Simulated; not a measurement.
One change: `CC(C)I` becomes `C[CH](C)[Ge][NH2]`.

PBE0-D4/def2-TZVP geometries, multiplicity 1. Each molecule was computed in one conformer, which needn't be the lowest.

Elements past krypton have def2 core potentials. Scalar relativity is left out up to krypton.

```tsv
property	`CC(C)I`
HOMO–LUMO gap (PBE0/def2-TZVPP) / eV	6.43
HOMO energy (PBE0/def2-TZVPP) / eV	-7.15
HOMO–LUMO gap (ωB97M-V/def2-TZVPP) / eV	10.55
HOMO–LUMO gap (PBE/def2-TZVPP) / eV	4.37
HOMO energy (B3LYP/def2-TZVPP) / eV	-6.91
LUMO energy (PBE0/def2-TZVPP) / eV	-0.72
```

**Question.** Give the same properties after the change, and the shifts. (An estimate is asked.)

**Answer.** The calculation gave: 
```
                               property  `C[CH](C)[Ge][NH2]`  shift
   HOMO–LUMO gap (PBE0/def2-TZVPP) / eV                 4.58  -1.85
     HOMO energy (PBE0/def2-TZVPP) / eV                -5.94   1.21
HOMO–LUMO gap (ωB97M-V/def2-TZVPP) / eV                 8.60  -1.95
    HOMO–LUMO gap (PBE/def2-TZVPP) / eV                 2.76  -1.61
    HOMO energy (B3LYP/def2-TZVPP) / eV                -5.78   1.13
     LUMO energy (PBE0/def2-TZVPP) / eV                -1.36  -0.64
```

With PBE0 the HOMO rises by 1.21 eV and the LUMO falls by 0.64 eV, so the gap narrows by about 1.85 eV. PBE moves the HOMO by 1.10 eV and ωB97M-V by 1.28 eV. The zero-point energy changes by 65.7 kJ/mol with +9 modes.

B3LYP here is the variant with VWN-RPA as its local correlation; programs differ in this.

Spin–orbit coupling is left out; it splits and shifts lone-pair levels of the heavy atoms by tenths of an eV.

Positive LUMOs are unbound, so they and the gaps depend on the basis.

Wall-clock times of runs on species here (11 to 14 atoms): PBE0-D4/def2-TZVPP single point (2 runs), 2.2 to 2.8 s each; B97M-V/def2-TZVPP single point (2 runs), 8 to 8.5 s each; wB97M-V/def2-TZVPP single point (2 runs), 9 to 10 s each; PBE0-D4/def2-TZVP relaxation (2 runs), 19 to 28 s each; PBE0-D4/def2-TZVP vibrational analysis (2 runs), 2 to 3.2 min each. They ran on 4 to 8 threads of Arm Neoverse V1 or Arm Neoverse V2. The hosts were shared with other jobs. The program was a development build.
